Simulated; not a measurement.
Values are calculated unless marked as measured or tabulated.
Trend from Ac4+ to Lr4+: ionisation energy by Delta-SCF between NIST ground configurations, and size. Level of theory: scalar-relativistic Kohn-Sham, SCAN, spin-polarised, spherical densities, finite nucleus; open shells are filled with parallel spins first (spin-orbit coupling, left out, can overturn this in heavy ions); meta-GGA in the generalised Kohn-Sham scheme; Fermi nuclear charge, rms radius of each element as measured or else 0.836 A^(1/3) + 0.57 fm (a radial shooting solver on a logarithmic mesh with Libxc functionals).

species  configuration  configuration of the ion  IE (eV)  NIST (eV)    kind  outermost  <r> outermost (bohr)
Ac4+          [Hg] 6p5                  [Hg] 6p4   57.626         55  theory         6p                  1.87
Th4+              [Rn]                  [Hg] 6p5   61.228         58  theory         6p                  1.80
Pa4+          [Rn] 5f1                      [Rn]   45.047       44.3  theory         6p                  1.77
U4+           [Rn] 5f2                  [Rn] 5f1   47.551         46  theory         6p                  1.73
Np4+          [Rn] 5f3                  [Rn] 5f2   49.867         48  theory         6p                  1.70
Pu4+          [Rn] 5f4                  [Rn] 5f3   52.009         49  theory         6p                  1.67
Am4+          [Rn] 5f5                  [Rn] 5f4   54.015         50  theory         6p                  1.64
Cm4+          [Rn] 5f6                  [Rn] 5f5   55.947         51  theory         6p                  1.61
Bk4+          [Rn] 5f7                  [Rn] 5f6   57.829         56  theory         6p                  1.59
Cf4+          [Rn] 5f8                  [Rn] 5f7   54.405         52  theory         6p                  1.56
Es4+          [Rn] 5f9                  [Rn] 5f8   56.578         54  theory         6p                  1.53
Fm4+         [Rn] 5f10                  [Rn] 5f9   58.630         55  theory         6p                  1.51
Md4+         [Rn] 5f11                 [Rn] 5f10   60.560         54  theory         6p                  1.49
No4+         [Rn] 5f12                 [Rn] 5f11   62.378         60  theory         6p                  1.47
Lr4+         [Rn] 5f13                 [Rn] 5f12   64.125         56  theory         6p                  1.45

Reference values: NIST Atomic Spectra Database (exp. = measured, semi-emp. = semi-empirical, theory = theoretical value adopted there). Open shells are spherical and high-spin; term and fine-structure splittings are not resolved. Spin-orbit splitting is averaged out at the scalar-relativistic level.

Cost: 30 timed runs behind this needed 0.31 to 0.39 s of wall time each (median 0.36 s), on one thread (processor not recorded).
